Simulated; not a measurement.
**Dy(NC)3 in a box, plane waves**

DFT PBE+U, scalar-relativistic, plane waves, PAW, molecule in a box. The geometry was relaxed with Gaussian bases (r2SCAN; Dy lcecp-1-SVP with ECP55, N def2-SVP, C def2-SVP).

```yaml
crystal:
  lattice:
    - [14.09, 0.0, 0.0]
    - [0.0, 14.88, 0.0]
    - [0.0, 0.0, 9.0]
  atoms:
    - { symbol: Dy, position: [0.43987438, 0.5000457, 0.5], spin: 5.0 }
    - { symbol: "N", position: [0.59632718, 0.50004839, 0.5] }
    - { symbol: C, position: [0.68086657, 0.50004906, 0.5] }
    - { symbol: "N", position: [0.36164656, 0.62834341, 0.5] }
    - { symbol: C, position: [0.31937544, 0.69766868, 0.5] }
    - { symbol: "N", position: [0.36165011, 0.37174597, 0.5] }
    - { symbol: C, position: [0.31938183, 0.30241935, 0.5] }
basis:
  ecutwfc: 420
  ecutrho_ratio: 4
kpoints:
  mp_grid: { grid: [1, 1, 1] }
hamiltonian:
  xc: pbe
  hubbard: { sites: [{ species: Dy, l: f, u_eff: 5.0 }] }
scf:
  occupations: { method: gaussian, width: 0.01 }
output:
  forces: true
  eigenvalues: true
  populations: true
  hubbard: { sites: [{ species: Dy, l: f }] }
magnetization:
  spin_polarized: true
```

Command:
```sh
dft run input.yaml --threads 2 --pin off --max-ram 5120MiB --backend cpu --events-out ev --progress --plain --runs-dir out
```
It took 2.6 min on 2 threads of Arm Neoverse V2 (shared host), peak memory 1.4 GiB.

(1) How does the SCF go?

(2) Which levels lie next to the highest filled one (eV, counted from it)?

(3) How is the f shell of Dy1 filled?

(4) What forces are left at this geometry, relaxed with Gaussian bases (eV/Å)?

The open shells may stand above their lowest state.

The forces come from the other functional as well as from the basis.

No frequency check is given that shows the relaxed geometry to be a minimum. An lcecp potential fixes the number of 4f electrons, so in runs with it no electron can move into or out of that shell.

## Answers

(1) 
```
SCF iter   1: F=—  HF=-12509.588892 eV  |F-HF|=—  |Δ(HF+E_count)|=         —  Δρ=2.14e-2 (↑1.69e-2 ↓2.14e-2)
Mixer restart at iter 1: flushing history
preconditioner: auto → Resta (q_TF=auto, 1.474 Å⁻¹)  ε∞=1.4  [insulator: Δε(μ)=0.019 eV  Ē_g=8.099 eV  σ=0.010 eV  W_gap=0.82  n_s
spin=Collinear: Resta preconditioning applied to the charge; magnetization (m = ρ↑ − ρ↓) channel mixes plain (no charge-response k
SCF iter   2: F=—  HF=-12505.222910 eV  |F-HF|=—  |Δ(HF+E_count)|=    4.37e0  Δρ=8.40e-3 (↑8.24e-3 ↓8.40e-3)
...
SCF iter  69: F=—  HF=-12506.251351 eV  |F-HF|=—  |Δ(HF+E_count)|=   1.31e-4  Δρ=8.30e-6 (↑8.30e-6 ↓6.72e-6)
SCF iter  70: F=—  HF=-12506.251426 eV  |F-HF|=—  |Δ(HF+E_count)|=   7.51e-5  Δρ=4.11e-6 (↑4.11e-6 ↓3.56e-6)
SCF iter  71: F=—  HF=-12506.251433 eV  |F-HF|=—  |Δ(HF+E_count)|=   6.38e-6  Δρ=9.78e-7 (↑9.63e-7 ↓9.78e-7)
SCF iter  72: F=-12506.251433 eV  HF=-12506.251433 eV  |F-HF|=3.25e-9  |Δ(HF+E_count)|=   1.96e-8  Δρ=2.40e-7 (↑2.40e-7 ↓2.23e-7)
SCF iter  73: F=-12506.251433 eV  HF=-12506.251433 eV  |F-HF|=3.23e-9  |Δ(HF+E_count)|=    0.00e0  Δρ=2.40e-7 (↑2.40e-7 ↓2.22e-7)
```

(2) Filled: -1.82, -1.81, -1.68, -1.67, -0.11, -0.11, -0.02, -0.01, -0.01, 0.00. Empty: 1.30, 1.37, 1.71, 1.99, 2.34, 2.72, 3.10, 3.50.

(3) Natural occupations, full = 1; up: 0.99, 0.99, 0.99, 0.99, 0.99, 1.00, 1.00; down: 0.00, 0.01, 0.01, 0.02, 0.02, 1.00, 1.00; in all 9.02 e.

(4) 
```
Dy  -0.06  0.00  0.00
N   -0.15  0.00  0.00
C   -0.14  0.00  0.00
N    0.11 -0.20  0.00
C    0.06 -0.10  0.00
N    0.11  0.20  0.00
C    0.06  0.10  0.00
```
